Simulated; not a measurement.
Reactions of `[OH][In]([Cl])[Br]`.

Isolated molecules relaxed with PBE0-D4/def2-TZVP; ΔE leaves out vibrations. CBS: MP2 limit from def2 TZ/QZ plus the TZ coupled-cluster correction, frozen cores. This one scheme is used for every species, atoms too. DFT in def2-TZVPP. B3LYP here is the variant with VWN-RPA as its local correlation; programs differ in this. Open shells (•) are unrestricted, without spin–orbit coupling. Spin–orbit coupling would lower the free atoms: a little for Cl, O; clearly for Br; strongly for In. Elements past krypton have def2 core potentials. For Br, In outer-core shells are correlated without core-valence functions, so the limit isn't a true one: a few kJ/mol of doubt a bond, and 10 to 20 or more in all where bonds break to atoms. Scalar relativity is left out up to krypton. Each species was taken in one conformer, which may not be the lowest.

| reaction | CCSD(T)/CBS(def2) (kJ/mol) |
| --- | --- |
| `[OH][In]([Cl])[Br]` + `O[SiH3]` → `[OH][In]([Cl])[O][SiH3]` + HBr | 89 |
| `[OH][In]([Cl])[Br]` + HCl → `[OH][In]([Cl])[Cl]` + HBr | ? |
| `[OH][In]([Cl])[Br]` + CH₃OH → `C[O][In]([Cl])[Br]` + H₂O | ? |
| `[OH][In]([Cl])[Br]` + CH₄ → `[CH3][In]([Cl])[Br]` + H₂O | 28 |
| `[OH][In]([Cl])[Br]` + H–F → `[OH][In]([F])[Br]` + HCl | 64 |
| `[OH][In]([Cl])[Br]` + H₂S → `[OH][In]([SH])[Cl]` + HBr | 38 |
| `[OH][In]([Cl])[Br]` + H₂S → `[OH][In]([SH])[Br]` + HCl | 17 |
| `[OH][In]([Cl])[Br]` → Br• + Cl• + H• + In• + O• | 1422 |

Q: Fill in the missing values. (Estimate.)

A: The calculation gave: `[OH][In]([Cl])[Br]` + HCl → `[OH][In]([Cl])[Cl]` + HBr: +21.8 kJ/mol; `[OH][In]([Cl])[Br]` + CH₃OH → `C[O][In]([Cl])[Br]` + H₂O: +0.7 kJ/mol.

Largest T1 diagnostic: 0.015, for `[OH][In]([Cl])[O][SiH3]`.

Wall-clock times of runs on species here (2 to 9 atoms): PBE0-D4/def2-TZVPP single point (16 runs), 0.15 to 13 s each on 2 to 4 threads; PBE0-D4/def2-TZVP vibrational analysis (14 runs), 0.8 s to 4.5 min each on 2 to 4 threads, plus one NVIDIA H100 GPU for one of the runs. They ran on AMD EPYC 7R13 or Arm Neoverse N1 (where recorded). Some hosts and some GPUs were shared, and the program was a development build.
